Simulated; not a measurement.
Input:

Input:
```yaml
crystal:
  periodic: [false, false, false]
  atoms:
    - {symbol: Cu, position_ang: [-0.00000000, -0.00000000, -0.82799153]}
    - {symbol: C, position_ang: [0.00000000, 0.00000000, 1.07847032]}
    - {symbol: O, position_ang: [0.00000000, 0.00000000, 2.19261656]}
basis:
  gaussian:
    orbitals: def2-TZVP
hamiltonian:
  xc: {name: HF}
total_charge: 1
relax: {f_tol: 0.003, max_steps: 100}
```

Problem. What final total energy does it print?

Solution. -1751.50000 Eh (HF/def2-TZVP). The basis has 107 functions.
